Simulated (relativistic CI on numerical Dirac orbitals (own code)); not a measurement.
# Forbidden lines of Mc113+

Calculated at this level of theory: Dirac-Coulomb-Breit CI, separate exchange-only KLI orbitals for each configuration, model QED (radiative potential, 1s self-energy scaled to tabulated hydrogen-like ionisation energies up to Z = 110 and extrapolated), unscaled Slater integrals (own radial code, finite nucleus).

Configurations in the expansion: 1s2, 1s 2s, 1s 2p, 1s 3s, 1s 3p, 1s 3d, 1s 4s, 1s 4p, 1s 4d, 1s 4f, 1s 5s, 1s 5p, 1s 5d, 1s 5f, 1s 5g, 1s 6s, 1s 6p, 1s 6d, 2s2. Levels of other configurations are missing.

```
λ vac (Å)            Lower             Upper  Type   A (s⁻¹)        gf  Branching (%)
   0.0560     1s2 1S_0 [1]   1s 6d 1D_2 [59]    E2  1.45e+14  3.40e-04            9.0
   0.0560     1s2 1S_0 [1]   1s 6d 3D_2 [55]    E2  1.43e+14  3.35e-04            7.0
   0.0566     1s2 1S_0 [1]   1s 5d 1D_2 [43]    E2  2.36e+14  5.66e-04            8.7
   0.0566     1s2 1S_0 [1]   1s 5d 3D_2 [37]    E2  2.36e+14  5.67e-04            6.8
   0.0566     1s2 1S_0 [1]  1s 5p 3P°_2 [36]    M2  1.13e+14  2.71e-04           12.9
   0.0568     1s2 1S_0 [1]   1s 5s 3S_1 [33]    M1  1.50e+14  2.18e-04           10.7
   0.0576     1s2 1S_0 [1]   1s 4d 1D_2 [29]    E2  4.10e+14  1.02e-03            7.9
   0.0577     1s2 1S_0 [1]   1s 4d 3D_2 [23]    E2  4.18e+14  1.04e-03            6.3
   0.0577     1s2 1S_0 [1]  1s 4p 3P°_2 [22]    M2  2.18e+14  5.45e-04           15.1
   0.0582     1s2 1S_0 [1]   1s 4s 3S_1 [19]    M1  2.94e+14  4.47e-04           12.0
   0.0601     1s2 1S_0 [1]   1s 3d 1D_2 [17]    E2  7.07e+14  1.91e-03            6.1
   0.0603     1s2 1S_0 [1]   1s 3d 3D_2 [13]    E2  7.49e+14  2.04e-03            5.1
   0.0603     1s2 1S_0 [1]  1s 3p 3P°_2 [12]    M2  4.95e+14  1.35e-03           21.2
   0.0616     1s2 1S_0 [1]    1s 3s 3S_1 [9]    M1  6.72e+14  1.15e-03           16.0
   0.0688     1s2 1S_0 [1]   1s 2p 3P°_2 [6]    M2  1.38e+15  4.89e-03           49.8
   0.0747     1s2 1S_0 [1]    1s 2s 3S_1 [3]    M1  1.73e+15  4.33e-03          100.0
   0.2521  1s 2p 3P°_1 [2]  1s 4f 3F°_3 [26]    E2  8.60e+13  5.73e-03            3.2
   0.3069   1s 2s 3S_1 [3]   1s 3d 3D_3 [16]    E2  3.07e+14  3.03e-02            2.8
   0.3134   1s 2s 3S_1 [3]   1s 3d 3D_1 [14]    E2  3.02e+14  1.34e-02            2.2
   0.3529  1s 2p 3P°_2 [6]  1s 4f 3F°_4 [30]    E2  1.15e+14  1.92e-02            4.7
```

Terms are leading LS components. Brackets give the number of a level in order of energy, since labels repeat. The list gives strong lines, with weight on those to low levels, among the lowest 59 of 60 levels, so that lines to higher ones, which can be the strongest, are missing. Levels whose partners in the same complex of configurations lie outside the list can be far off, and so can their lines. Rates are taken at the computed energies, electric ones in the length gauge.

At this charge energies of transitions that change n are usually good to better than 1 %, and those within a shell (Δn = 0) to a few per cent.

LS names give the leading component of a level, which can be under half, so a name can repeat, a term be missing and a line seem to break the LS rules.

A run of the calculation behind this took 1.7 s (wall time) on one thread (processor not recorded).
